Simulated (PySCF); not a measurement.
Someone meant to run PySCF with WB97X/6-31G on H3Al, charge +1, doublet, at a GFN2-xTB geometry (such geometries of metal compounds can be far from the true shape) (a state made from the parent by changing its charge; the spin is typed, not shown lowest).

The PySCF input:
```python
from pyscf import gto, scf, dft

mol = gto.M(
    atom='''
Al    0.000000   -0.000000    0.000000
H     0.647277   -0.460584    1.392704
H    -0.321872    1.548855   -0.261108
H    -0.325404   -1.088270   -1.131596
''',
    basis='6-31g',
    charge=1,
    spin=1,
    verbose=4,
)

mf = dft.UKS(mol)
mf.xc = 'wb97x'
mf.omega = 0
mf.kernel()
```

The log (banner, timings and long lists left out):

```
PySCF version 2.14.0

[INPUT] verbose = 4
[INPUT] num. atoms = 4
[INPUT] num. electrons = 15
[INPUT] charge = 1
[INPUT] spin (= nelec alpha-beta = 2S) = 1
[INPUT] symmetry False subgroup None
[INPUT] Mole.unit = angstrom
[INPUT] Symbol           X                Y                Z      unit          X                Y                Z       unit  Magmom
[INPUT]  1 Al     0.000000000000   0.000000000000   0.000000000000 AA    0.000000000000   0.000000000000   0.000000000000 Bohr   0.0
[INPUT]  2 H      0.647277000000  -0.460584000000   1.392704000000 AA    1.223176256730  -0.870377617357   2.631829132586 Bohr   0.0
[INPUT]  3 H     -0.321872000000   1.548855000000  -0.261108000000 AA   -0.608249927166   2.926911756663  -0.493422608933 Bohr   0.0
[INPUT]  4 H     -0.325404000000  -1.088270000000  -1.131596000000 AA   -0.614924439838  -2.056532249580  -2.138406523653 Bohr   0.0

nuclear repulsion = 13.4434024168908
number of shells = 13
number of NR pGTOs = 58
number of NR cGTOs = 19
basis = 6-31g
ecp = {}

******** <class 'pyscf.dft.uks.UKS'> ********
method = UKS
initial guess = minao
damping factor = 0
level_shift factor = 0
DIIS = <class 'pyscf.scf.diis.CDIIS'>
diis_start_cycle = 1
diis_space = 8
diis_damp = 0
SCF conv_tol = 1e-09
SCF conv_tol_grad = None
SCF max_cycles = 50
direct_scf = True
direct_scf_tol = 1e-13
number electrons alpha = 8  beta = 7
XC library pyscf.dft.libxc version 7.1.2
    S. Lehtola, C. Steigemann, M. J. T. Oliveira, and M. A. L. Marques,  SoftwareX 7, 1–5 (2018)
XC functionals = wb97x
    J.-D. Chai and M. Head-Gordon,  J. Chem. Phys. 128, 084106 (2008)
radial grids:
    Treutler-Ahlrichs [JCP 102, 346 (1995); DOI:10.1063/1.469408] (M4) radial grids

becke partition: Becke, JCP 88, 2547 (1988); DOI:10.1063/1.454033
pruning grids: <function nwchem_prune>
grids dens level: 3
symmetrized grids: False
atomic radii adjust function: <function treutler_atomic_radii_adjust>
small_rho_cutoff = 0
Set gradient conv threshold to 3.16228e-05
tot grids = 48608
init E= -257.717527910602

cycle= 1 E= -257.679023330508  delta_E= 0.0385  |g|= 0.209  |ddm|= 1.06
cycle= 2 E= -257.736971677498  delta_E= -0.0579  |g|= 0.0957  |ddm|= 0.368
cycle= 3 E= -257.755108718709  delta_E= -0.0181  |g|= 0.0429  |ddm|= 0.213
cycle= 4 E= -257.76028622513  delta_E= -0.00518  |g|= 0.0107  |ddm|= 0.14
cycle= 5 E= -257.760668524657  delta_E= -0.000382  |g|= 0.00431  |ddm|= 0.0361
cycle= 6 E= -257.760746351552  delta_E= -7.78e-05  |g|= 0.00204  |ddm|= 0.0207
cycle= 7 E= -257.760762026291  delta_E= -1.57e-05  |g|= 0.00178  |ddm|= 0.00802
cycle= 8 E= -257.76077969592  delta_E= -1.77e-05  |g|= 0.00145  |ddm|= 0.00879
cycle= 9 E= -257.760805084419  delta_E= -2.54e-05  |g|= 0.00115  |ddm|= 0.0167
cycle= 10 E= -257.760814412912  delta_E= -9.33e-06  |g|= 0.00116  |ddm|= 0.00669
cycle= 11 E= -257.760792565698  delta_E= 2.18e-05  |g|= 0.00104  |ddm|= 0.0142
cycle= 12 E= -257.760710192086  delta_E= 8.24e-05  |g|= 0.000648  |ddm|= 0.0905
cycle= 13 E= -257.760708547926  delta_E= 1.64e-06  |g|= 0.000404  |ddm|= 0.0108
cycle= 14 E= -257.760707727855  delta_E= 8.2e-07  |g|= 5.56e-05  |ddm|= 0.0124
cycle= 15 E= -257.760707669915  delta_E= 5.79e-08  |g|= 1.27e-05  |ddm|= 0.00264
cycle= 16 E= -257.760707668083  delta_E= 1.83e-09  |g|= 2.81e-06  |ddm|= 0.000555
cycle= 17 E= -257.760707668065  delta_E= 1.77e-11  |g|= 1.39e-06  |ddm|= 8.57e-05
Extra cycle  E= -257.760707668069  delta_E= -4.21e-12  |g|= 8.78e-07  |ddm|= 2.78e-06
converged SCF energy = -257.760707668069  <S^2> = 0.79087802  2S+1 = 2.0404686
```

### Question
Find the mistake and give the fix.

### Answer
mf.omega = 0 was set on a range-separated functional. The run ends without an error, but with the wrong result: -257.76071 Eh against -243.72702 Eh for the correct input (-14.03 Eh). Signs: <S^2> 0.79 in place of 0.76. Mend: drop the line.
```diff
 mf.xc = 'wb97x'
-mf.omega = 0
 mf.kernel()
```
